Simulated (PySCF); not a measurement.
Run record: geometry optimisation, `CSCC[SiH3]`.

Method: PBE0-D3(BJ)/def2-SVP geometry optimisation, gas phase (PySCF 2.14.0). Start geometry: GFN2-xTB. The command runs a driver script over a list of jobs; the input below is this job's line of settings and its coordinates in Å.

Command:
```bash
OMP_NUM_THREADS=1 python probes_run.py task.json out
```

Input:
```
{"job": {"xc": "PBE0", "basis": "def2-SVP", "d3": "d3bj", "grid": 1, "shake": 0.01, "kind": "geom"}, "charge": 0, "multiplicity": 1}
C     -2.599760     0.034260    -0.047260
S     -1.677090    -0.960360     1.113100
C     -0.045600    -0.915100     0.307690
C      0.700860     0.431030     0.429450
Si     2.406490     0.403400    -0.347730
H     -2.260320     1.088110    -0.041030
H     -3.641890     0.031670     0.283760
H     -2.525880    -0.358860    -1.053900
H      0.537930    -1.684900     0.848310
H     -0.167540    -1.210500    -0.714310
H      0.054840     1.193340    -0.046370
H      0.733940     0.705180     1.494180
H      2.269240     0.075180    -1.766070
H      2.973810     1.746980    -0.185180
H      3.225640    -0.596810     0.351210
```

Output:
```
step   0  E = -807.30552860  max force = 0.031505
step   1  E = -807.30947890  max force = 0.008207
step   2  E = -807.30963075  max force = 0.001168
step   3  E = -807.30964174  max force = 0.000347
optimisation converged
```

Energies in Eh; «max force» is the largest Cartesian gradient component in Eh/bohr.

Give the first gradient maximum in eV/Å.

With 1 Eh/bohr = 51.422 eV/Å, 1.620 eV/Å.

How much energy does the optimisation release, in kcal/mol?

E(step 0) − E(last step) = 0.004113 Eh, which is 2.6 kcal/mol.

Summary of the converged run: final energy -807.30964 Eh after 3 steps; dipole 1.28 D.

Give the final coordinates.

0.047 Å rms from the input after alignment:
```
atom  x, y, z in Å
C1    -2.7214   -0.1259   -0.0263
S2    -1.7773   -1.1770    1.0944
C3    -0.1287   -1.0743    0.3390
C4     0.5546    0.2811    0.4555
Si5    2.2975    0.3101   -0.2737
H6    -2.3823    0.9207   -0.0014
H7    -3.7654   -0.1562    0.3159
H8    -2.6818   -0.5027   -1.0600
H9     0.4526   -1.8509    0.8623
H10   -0.2043   -1.3977   -0.7131
H11   -0.0343    1.0596   -0.0595
H12    0.6055    0.5847    1.5146
H13    2.2538   -0.0198   -1.7329
H14    2.9120    1.6627   -0.1073
H15    3.1648   -0.7011    0.4077
```

Estimate the wall time. Hardware: an Intel Xeon Platinum 8488C with one thread (shared host). And the peak memory of the process?

About 40 s, with 0.50 GiB resident at the peak, the Python interpreter and its libraries included.
Labels such as C1 count atoms from 1, the log's own numbers from 0.
